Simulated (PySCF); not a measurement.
A species of formula C5H13ClSi2 has this rotational fingerprint, computed with PBE0/pcSseg-1 in PySCF (dipole) on a GFN2-xTB geometry, gas phase:

```
Rotational constants : A = 1599, B = 660.5, C = 510.1 MHz
Dipole components    : |μa| = 0.40 D, |μb| = 1.50 D, |μc| = 0.09 D
Inertial defect      : -90.56 u·Å²
κ                    : -0.72
```

Problem. Which structure is it? (One computed conformer of each.)
A. `[SiH3:1][CH2:2][Si@@H:3]([Cl:4])[CH2:5][CH:6]1[CH2:7][CH2:8]1` with Si1–C2–Si3–Cl4 179°, C2–Si3–C5–C6 -69°, Si3–C5–C6–C7 154°
B. `[CH3:1][C@@H:2]1[SiH2:3][CH2:4][CH2:5][Si@@H:6]1[CH2:7][Cl:8]` with C5–Si6–C7–Cl8 63°, C1–C2–Si3–C4 -147°, C2–Si3–C4–C5 39°, Si3–C4–C5–Si6 -42°, C4–C5–Si6–C7 145°
C. `[CH2:1]=[C:2]([CH3:3])[Si@@H:4]([Cl:5])[SiH2:6][CH2:7][CH3:8]` with C1–C2–Si4–Cl5 -10°, C2–Si4–Si6–C7 -151°, Si4–Si6–C7–C8 -179°
D. `[CH2:1]=[C:2]([CH3:3])[Si@H:4]([CH3:5])[SiH2:6][CH2:7][Cl:8]` with C1–C2–Si4–C5 122°, C2–Si4–Si6–C7 160°, Si4–Si6–C7–Cl8 50°
E. `[CH2:1]=[CH:2][SiH2:3][C@@:4]([CH3:5])([Cl:6])[CH2:7][SiH3:8]` with C1–C2–Si3–C4 -114°, C2–Si3–C4–C5 179°, Si3–C4–C7–Si8 67°

Solution. C. It is C=C(C)[Si@@H](Cl)[SiH2]CC, an asymmetric top, point group C1. The candidates at the same level (rigid rotor, commonest isotopes):

| SMILES | A (MHz) | B (MHz) | C (MHz) | μa (D) | μb (D) | μc (D) | Δ (u·Å²) | point group | rotor |
| --- | --- | --- | --- | --- | --- | --- | --- | --- | --- |
| C=C(C)[Si@@H](Cl)[SiH2]CC | 1599 | 660.5 | 510.1 | 0.40 | 1.50 | 0.09 | -90.56 | C1 | asymmetric top |
| C[C@@H]1[SiH2]CC[Si@@H]1CCl | 2015 | 693.9 | 560.3 | 1.72 | 0.88 | 0.03 | -77.08 | C1 | asymmetric top |
| [SiH3]C[Si@@H](Cl)CC1CC1 | 1049 | 944.9 | 570.6 | 0.51 | 1.31 | 0.15 | -131.18 | C1 | asymmetric top |
| C=C(C)[Si@H](C)[SiH2]CCl | 2151 | 582.4 | 502.3 | 1.23 | 0.49 | 1.40 | -96.55 | C1 | near-prolate asymmetric top |
| C=C[SiH2][C@@](C)(Cl)C[SiH3] | 1082 | 1060 | 685.4 | 1.24 | 1.00 | 0.39 | -206.36 | C1 | asymmetric top |

`C[C@@H]1[SiH2]CC[Si@@H]1CCl` has A 26 % too high; `C=C(C)[Si@H](C)[SiH2]CCl` has A 35 % too high; `[SiH3]C[Si@@H](Cl)CC1CC1` has B 43 % too high; `C=C[SiH2][C@@](C)(Cl)C[SiH3]` has B 60 % too high. No structure here is proved a minimum.

Time and hardware: 5 timed runs behind this (PBE0/pcSseg-1 NMR shielding; inputs of 21 atoms) took 67 s to 2.9 min of wall time each (median 96 s), on one thread of various AMD EPYC, Arm Neoverse and Intel Xeon processors. The hosts were shared with other jobs, which can slow a run.
